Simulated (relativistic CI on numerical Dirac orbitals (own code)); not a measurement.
Ts XCV: sensitivity of the levels to the model

Base calculation: Dirac-Coulomb-Breit CI, orbitals from a KLI potential per configuration, model QED, unscaled Slater integrals.

CI space (outside the closed core [Ne]): 3s2 3p6 3d5, 3s2 3p5 3d6, 3s2 3p4 3d7, 3s 3p6 3d6, 3p6 3d7, 3s2 3p6 3d4 4s, 3s 3p5 3d7, 3s2 3p6 3d4 4p, 3s2 3p6 3d4 4d, 3s2 3p5 3d5 4s, 3s2 3p6 3d4 4f, 3s2 3p6 3d3 4s2, 3s2 3p6 3d3 4s 4d, 3s2 3p6 3d4 5s, 3s2 3p6 3d3 4p2, 3s 3p6 3d4 4s2. Levels of other configurations are missing.

The lowest level and the first level of each name with at least 55 % of one term (blank where a level has no safe partner in the second run):

```
               Level  Base (eV)  Shift (eV)
  3s2 3p6 3d5 2D_5/2       0.00        0.00
  3s2 3p6 3d5 2D_3/2     670.59       +0.74
 3s2 3p6 3d5 2I_13/2    1201.57       -2.87
  3s2 3p6 3d5 4G_9/2    1202.46       -2.25
  3s2 3p6 3d5 4D_1/2    1218.80       -1.32
  3s2 3p6 3d5 4F_5/2    1238.75       -0.78
  3s2 3p6 3d5 2P_3/2    1295.46       +0.12
3s2 3p5 3d6 4H°_13/2    1773.27            
3s2 3p5 3d6 4I°_15/2    1783.79
```

At this charge energies of transitions that change n are usually good to better than 1 %, and those within a shell (Δn = 0) to a few per cent.

(1) One thing was changed in a second run, which moved the levels as shown. Which?
A. QED terms removed
B. Breit term removed
C. only the first configuration

Answers

(1) C. Only the first configuration. With fewer configurations the levels that remain lose their mixing partners.

LS names give the leading component of a level, which can be under half, so a name can repeat, a term be missing and a line seem to break the LS rules.

Timing: of two timed runs behind this, the shorter needed 0.05 s of wall time and the longer 0.9 s, on one thread (processor not recorded).
